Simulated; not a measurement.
`C[SiH2][CH2][SbH2]` and `C[SiH2]C[S][AlH2]` differ in one atom or group.

PBE0-D4/def2-TZVP geometries, multiplicity 1. Each molecule was computed in one conformer, which needn't be the lowest.

Elements past krypton have def2 core potentials.  Spin–orbit coupling is left out; it splits and shifts lone-pair levels of the heavy atoms by tenths of an eV.

```tsv
property	`C[SiH2][CH2][SbH2]`
HOMO energy (ωB97M-V/def2-TZVPP) / eV	-9.15
size of the dipole moment (ωB97M-V/def2-TZVPP) / D	0.81
LUMO energy (PBE0/def2-TZVPP) / eV	-0.34
HOMO–LUMO gap (ωB97M-V/def2-TZVPP) / eV	10.40
HOMO energy (PBE0/def2-TZVPP) / eV	-7.07
HOMO–LUMO gap (B3LYP/def2-TZVPP) / eV	6.35
```

(1) What does the change do to each property? (Estimate.)

Answers

(1) Computed: 
| property | `C[SiH2]C[S][AlH2]` | shift |
| --- | --- | --- |
| HOMO energy (ωB97M-V/def2-TZVPP) / eV | -9.04 | 0.11 |
| size of the dipole moment (ωB97M-V/def2-TZVPP) / D | 1.18 | 0.37 |
| LUMO energy (PBE0/def2-TZVPP) / eV | -1.14 | -0.80 |
| HOMO–LUMO gap (ωB97M-V/def2-TZVPP) / eV | 9.47 | -0.93 |
| HOMO energy (PBE0/def2-TZVPP) / eV | -6.85 | 0.22 |
| HOMO–LUMO gap (B3LYP/def2-TZVPP) / eV | 5.27 | -1.08 |

With PBE0 the HOMO rises by 0.22 eV and the LUMO falls by 0.80 eV, so the gap narrows by about 1.02 eV. PBE moves the HOMO by 0.42 eV and ωB97M-V by 0.11 eV. Dipoles are sizes alone; their direction can turn.

Positive LUMOs are unbound, so they and the gaps depend on the basis.

B3LYP here is the variant with VWN-RPA as its local correlation; programs differ in this.

Wall times of runs on species here (13 to 14 atoms): PBE0-D4/def2-TZVPP single point (2 runs), 2.8 to 6 s each; B97M-V/def2-TZVPP single point, 6.5 s; wB97M-V/def2-TZVPP single point (2 runs), 9 to 21 s each; PBE0-D4/def2-TZVP relaxation (2 runs), 95 to 96 s each; PBE0-D4/def2-TZVP vibrational analysis, 2.6 min. They ran on 4 threads of Arm Neoverse V1 or Intel Xeon Platinum 8488C. The hosts were shared with other jobs. The program was a development build.
